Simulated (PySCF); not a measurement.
Computed with PBE-D3(BJ)/def2-TZVP // B3LYP-D3(BJ)/def2-SVP in PySCF 2.14.0. All species are isolated molecules in the gas phase. One relaxed conformer stands for a flexible species; it need not be the lowest. 

Reference species (SMILES): `CO[SiH2]C[SiH2]C[SiH2]CC#N` (neutral, multiplicity 1).

| Property | Value |
|---|---|
| S1 oscillator strength | 0.000 |
| HOMO–LUMO gap | 5.73 eV |

Changed species: `CO[SiH2]CC#N` (n = 1; the reference has n = 3).

Give the shifts of the S1 oscillator strength and HOMO–LUMO gap.

the S1 oscillator strength is nearly the same; the HOMO–LUMO gap rises by 0.42 eV, to 6.15 eV.
